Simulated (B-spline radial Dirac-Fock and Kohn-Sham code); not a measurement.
**Binding energies of Am⁶⁸⁺**

System: Am⁶⁸⁺, configuration [Ar] 3d9; nuclear rms radius 5.9048 fm (A = 243).

Model: Dirac-Fock energy differences between relaxed states, corrected for Breit and QED terms. Program: a radial B-spline solver. No correlation. Energies are counted from the vacuum level.

All terms are in eV, carry their sign (relaxation lowers the binding energy) and add up to the binding energy; ⟨r⟩ is the mean radius of the orbital in the initial state.

```tsv
subshell	−ε (Koopmans)	relaxation	Gaunt	retardation	self-energy	vacuum polarisation	binding energy	⟨r⟩ (bohr)
K (1s)	130615.9	-57.65	-589.83	56.28	-390.06	102.04	129736.7	0.013
L1 (2s)	28579.1	-19.64	-74.59	5.84	-65.88	16.68	28441.5	0.054
L2 (2p1/2)	27752.8	-24.58	-124.30	11.30	-7.22	2.27	27610.3	0.043
L3 (2p3/2)	23221.0	-19.13	-77.73	18.68	-6.49	-0.41	23135.9	0.054
M1 (3s)	10473.4	-3.00	-17.54	1.58	-16.45	4.15	?	0.137
M2 (3p1/2)	10112.8	-3.79	-28.11	2.33	-2.44	0.66	10081.4	0.128
M3 (3p3/2)	8988.3	-2.69	-17.57	4.42	-2.07	-0.10	8970.3	0.145
M4,5 (3d)	8326.7	-3.76	-11.31	1.61	0.33	-0.12	8313.5	0.130
```

Question: Which binding energy belongs in the row of M1 (3s)?

Answer: 10442.1 eV, the sum of the terms in that row (to rounding).

For the deepest level, K (1s), the Breit terms make up -0.411 % of the binding energy, QED -0.222 % and orbital relaxation -0.044 %.

Spin-orbit splittings: 2p 4474.4 eV, 3p 1111.1 eV.

Going to the tabulated ground configuration of the next ion removes an electron from M4,5 (3d), computed at 8313.5 eV. NIST lists 8210 ± 50 eV as the ionisation energy of this species (theoretical), -103.49 eV from the computed value. Where a p, d or f shell is open in either ion the computed value averages over both j values and all terms, while the table refers to the lowest levels; that difference holds spin-orbit splitting (largest in heavy or highly charged ions), term energies where several electrons share open shells, and correlation, and it can reach 10 % or more.
